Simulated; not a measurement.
Trial structure: LaCl2 (intended: SMILES [Cl][La][Cl]), every atom displaced at random, sigma 0.30 A.

```xyz
3

La     0.0835     0.1881     0.6910
Cl     1.5079     0.5722    -1.4399
Cl    -1.5914    -0.7604     0.7489
```
Charge 0, spin multiplicity 2.

**Question.** Describe the outcome of relaxing it with PBE0/def2-TZVP with def2 ECPs, unrestricted.

**Answer.** After 6 energy evaluations the energy has fallen by 137.4 kcal/mol and the intended bonds are there. The end point (C2v): minimum.

Final geometry:
```xyz
3

La     0.3477     0.3557     0.7705
Cl     1.5369     0.5756    -1.5052
Cl    -1.8846    -0.9314     0.7347
```

At the end point <S²> = 0.75. Spin–orbit coupling is left out, which matters for heavy atoms. The multiplicity was held at 2; other spin states were not compared, and one may lie lower. Bonds are judged by distance (1.2 times the sum of covalent radii, 1.32 for bridging hydrogen, 1.5 where pieces are held stiffly; atoms across a flat four-ring of two O, N, S or halogen bridges, and doubly bridged s-block atoms, are not joined).
